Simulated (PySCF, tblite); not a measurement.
Isomers of C6H6F4O. All values are computed: GFN2-xTB (tblite) harmonic vibrations without scaling, gas phase. This tight-binding method is rough: wavenumbers can miss measured ones by several per cent, in bad cases by 10 to 20. One conformer each.

Electronic energies: PBE0/pcSseg-1 single points on the GFN2-xTB geometries (PySCF, gas phase).

```
                             SMILES  electronic energy, lowest = 0 (kcal/mol)
            FC(F)=C(F)[C@]1(F)CCOC1                                      47.2
            CC/C(=C/C(F)(F)F)C(=O)F                                       7.4
            CC/C=C(/C(=O)F)C(F)(F)F                                       4.5
          C/C(C(=O)F)=C(\C)C(F)(F)F                                       5.0
FC(F)(F)CO[C@@]1(F)[C@@H]2C[C@@H]21                                      55.5
     C[C@@]1(C(=O)F)C[C@H]1C(F)(F)F                                       0.0
          F[C@@H]1CCC(C(F)(F)F)=CO1                                       4.8
```

Q: How do GFN2-xTB zero-point energies change the relative energies?

A: 
| SMILES | ZPE (kcal/mol) | of it from modes above 1550 cm⁻¹ | electronic (kcal/mol) | with ZPE, lowest = 0 (kcal/mol) | lowest mode (cm⁻¹) | rings |
| --- | --- | --- | --- | --- | --- | --- |
| C[C@@]1(C(=O)F)C[C@H]1C(F)(F)F | 71.0 | 29.0 | 0.0 | 0.0 | 42 | 1 |
| CC/C=C(/C(=O)F)C(F)(F)F | 70.2 | 30.9 | 4.5 | 3.8 | 15 | 0 |
| F[C@@H]1CCC(C(F)(F)F)=CO1 | 72.1 | 28.2 | 4.8 | 5.9 | 29 | 1 |
| C/C(C(=O)F)=C(\C)C(F)(F)F | 69.8 | 31.1 | 5.0 | 3.8 | 36 | 0 |
| CC/C(=C/C(F)(F)F)C(=O)F | 70.4 | 31.1 | 7.4 | 6.8 | 28 | 0 |
| FC(F)=C(F)[C@]1(F)CCOC1 | 71.6 | 28.1 | 47.2 | 47.8 | 20 | 1 |
| FC(F)(F)CO[C@@]1(F)[C@@H]2C[C@@H]21 | 70.5 | 26.4 | 55.5 | 55.0 | 38 | 2 |

The zero-point energies span 2.3 kcal/mol, from `C/C(C(=O)F)=C(\C)C(F)(F)F` to `F[C@@H]1CCC(C(F)(F)F)=CO1`. The lowest isomer stays, but the order above it changes.

Q: And how do the electronic energies of GFN2-xTB itself compare?

A: `C[C@@]1(C(=O)F)C[C@H]1C(F)(F)F` 10.5; `CC/C=C(/C(=O)F)C(F)(F)F` 19.5; `F[C@@H]1CCC(C(F)(F)F)=CO1` 0.0; `C/C(C(=O)F)=C(\C)C(F)(F)F` 16.2; `CC/C(=C/C(F)(F)F)C(=O)F` 20.5; `FC(F)=C(F)[C@]1(F)CCOC1` 29.2; `FC(F)(F)CO[C@@]1(F)[C@@H]2C[C@@H]21` 50.3 kcal/mol, lowest = 0. Against the energies above, taken from the same isomer `C[C@@]1(C(=O)F)C[C@H]1C(F)(F)F`, the largest difference is 28.5 kcal/mol.

Q: What do entropy and thermal enthalpy add at 298.15 K and 1 bar (rigid rotor, harmonic oscillator, one conformer each)?

A: 
| SMILES | point group | symmetry number | S (cal/(mol K)) | H − H(0) (kcal/mol) | ZPE + H − H(0) − TS (kcal/mol) |
| --- | --- | --- | --- | --- | --- |
| C[C@@]1(C(=O)F)C[C@H]1C(F)(F)F | C1 | 1 | 103.5 | 7.37 | 47.5 |
| F[C@@H]1CCC(C(F)(F)F)=CO1 | C1 | 1 | 99.3 | 6.74 | 49.2 |
| C/C(C(=O)F)=C(\C)C(F)(F)F | C1 | 1 | 109.0 | 8.07 | 45.4 |
| CC/C(=C/C(F)(F)F)C(=O)F | C1 | 1 | 108.6 | 7.82 | 45.9 |
| FC(F)(F)CO[C@@]1(F)[C@@H]2C[C@@H]21 | C1 | 1 | 101.5 | 7.01 | 47.2 |

Not tabulated: `CC/C=C(/C(=O)F)C(F)(F)F` (lowest mode only 15 cm⁻¹); `FC(F)=C(F)[C@]1(F)CCOC1` (lowest mode only 20 cm⁻¹).

Wall time of the runs with 17 atoms in the input, where recorded: PBE0/pcSseg-1 NMR shielding in PySCF (7 runs), 39 s to 2.3 min each. They ran on one thread of Arm Neoverse N1 or Arm Neoverse V1 (where recorded). Each time covers all that its run computed. Some hosts were shared with other jobs.
